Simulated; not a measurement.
Ideal-gas functions of BBrFH₃OSi, SMILES `OB(F)[SiH2]Br` at 600 K and 1 bar, from a frequency run at PBE0-D4/def2-TZVP.

Molar mass 156.82 g/mol, point group Cs (symmetry number 1), electronic degeneracy 1, moments of inertia 90.023, 461.257, 545.389 u Å². Harmonic wavenumbers (cm⁻¹, unscaled): 53, 94, 244, 338, 374, 426, 588, 605, 645, 687, 789, 932, 1010, 1278, 1436, 2234, 2244, 3821.

Use S(trans) = R[1.5 ln M + 2.5 ln T − 1.1517]; rotational temperatures θ = 24.2544 K / I; S(rot) = R[ln(√π/σ · √(T³/θAθBθC)) + 1.5]; for each mode x = 1.438777 ν̃/T, S = R[x/(eˣ − 1) − ln(1 − e⁻ˣ)] and H = RT x/(eˣ − 1); 1 cm⁻¹ = 0.0119627 kJ/mol; R = 8.31446 J/(mol·K).

**Question.** By hand: the entropy, in J/(mol·K).

**Answer.** Translation 186.4. Rotation: θ = 0.2694, 0.0526, 0.0445 K, giving 127.6. Vibration, mode by mode: 25.47, 20.72, 12.89, 10.29, 9.49, 8.49, 6.11, 5.91, 5.47, 5.04, 4.15, 3.17, 2.73, 1.64, 1.22, 0.25, 0.25, 0.01, in all 123.3. Electronic 0.0. Sum 437.3 J/(mol·K).

**Question.** By hand: H − E and G − E in kJ/mol, counted from the electronic energy.

**Answer.** Zero-point energy ½ × 17798 × 0.0119627 = 106.5; thermal vibration 36.3; translation, rotation and pV give 4 RT = 20.0. H − E = 162.8 kJ/mol, and G − E = 162.8 − 600 × 437.3/1000 = -99.6 kJ/mol.

Vibration gives 28 % of the entropy, 46.2 J/(mol·K) of it from the modes under 150 cm⁻¹: soft modes count most, and the harmonic formula is weakest for them. The sum counts one conformer and one mirror image; others add a mixing term.

Wall-clock times of runs on this molecule (8 atoms): PBE0-D4/def2-TZVP relaxation, 28 s; PBE0-D4/def2-TZVP vibrational analysis, 2.6 min. They ran on 4 threads of Intel Xeon Platinum 8488C (where recorded). Some hosts were shared with other jobs. The program was a development build.
